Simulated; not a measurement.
Hs, configuration [Rn] 5f14 6d5.5 7s2 6f0.5 (fractional occupations, a model configuration). Calculated with a radial shooting solver on a logarithmic mesh with Libxc functionals: non-relativistic Kohn-Sham, PBE, spin-unpolarised, spherical densities, point nucleus; relativity is left out, which matters for an element this heavy.

Local quantities along the radius. ELF = 1/(1 + alpha^2) is the electron localisation function; alpha = (tau - tau_W)/tau_unif compares the Pauli kinetic energy density with that of the uniform gas.

r (bohr)    ELF    alpha
0.001206  0.999  0.02956
0.001771  0.999  0.03484
0.0026    0.998  0.04440
0.003817  0.996  0.06340
0.00556   0.989   0.1053
0.008162  0.954   0.2195
0.01198   0.757   0.5673
0.01759   0.378    1.283
0.02562   0.434    1.141
0.03762   0.694   0.6645
0.05523   0.529   0.9435
0.08109   0.447    1.113
0.1181    0.651   0.7325
0.1734    0.361    1.329
0.2546    0.699   0.6559
0.3737    0.303    1.515
0.5443    0.655   0.7263
0.7991    0.503   0.9937
1.173     0.460    1.083
1.723     0.538   0.9259
2.509     0.254    1.712
3.683     0.422    1.169
5.407     0.587   0.8387
7.939     0.005    14.43
11.56     0.000    208.1
16.98     0.001    34.31
24.92     0.005    13.92
36.59     0.002    23.90
53.29     0.000    311.3

On this mesh the ELF has minima near r = 0.021, 0.067, 0.17, 0.37, 0.97, 2.5 bohr, which separate the shells, and maxima near 0.038 (0.69), 0.12 (0.65), 0.25 (0.70), 0.66 (0.69), 1.4 (0.60), 5.4 (0.59).

Cost: the calculation behind this took 0.62 s of wall time on one thread of Arm Neoverse N1. The host was shared with other jobs.
